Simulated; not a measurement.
All-electron atom: At LV in [Ar] 3d10 4s2 4p1. Calculated with a radial shooting solver on a logarithmic mesh with Libxc functionals: Dirac Kohn-Sham, exchange-only PBE, spin-unpolarised, spherical densities, finite nucleus; open shells fill j = l - 1/2 first; Fermi nuclear charge, rms radius 5.5391 fm.

Unscreened Slater integrals over Kohn-Sham orbitals (eV). Large and small components are both included. Empty in this configuration: 4p3/2.

integral          value
F0(4p1/2,4p1/2)  77.132
F0(4p1/2,4s1/2)  76.394
G1(4p1/2,4s1/2)  50.440
F0(4p1/2,3d5/2)  96.328
G3(4p1/2,3d5/2)  9.7194
F0(4p1/2,3d3/2)  96.980
G1(4p1/2,3d3/2)  9.5515
F0(4p1/2,4p3/2)  74.395
G2(4p1/2,4p3/2)  36.870
F0(4s1/2,4s1/2)  75.755
F0(4s1/2,3d5/2)  94.555
G2(4s1/2,3d5/2)  9.2325
F0(4s1/2,3d3/2)  95.139
G2(4s1/2,3d3/2)  9.0822
F0(4s1/2,4p3/2)  73.788
G1(4s1/2,4p3/2)  48.850
F0(3d5/2,3d5/2)  163.89
F2(3d5/2,3d5/2)  84.298
F4(3d5/2,3d5/2)  54.423
F0(3d5/2,3d3/2)  166.46
F2(3d5/2,3d3/2)  85.078
G2(3d5/2,3d3/2)  82.944
G4(3d5/2,3d3/2)  53.516
F0(3d5/2,4p3/2)  91.214
F2(3d5/2,4p3/2)  26.877
G1(3d5/2,4p3/2)  8.5978
G3(3d5/2,4p3/2)  8.7802
F0(3d3/2,3d3/2)  169.21
F2(3d3/2,3d3/2)  86.065
F0(3d3/2,4p3/2)  91.795
F2(3d3/2,4p3/2)  26.348
G1(3d3/2,4p3/2)  8.5753
G3(3d3/2,4p3/2)  8.6000
F0(4p3/2,4p3/2)  72.055
F2(4p3/2,4p3/2)  37.105

Time and hardware: the run behind this needed 0.09 s of wall time on one thread (processor not recorded).
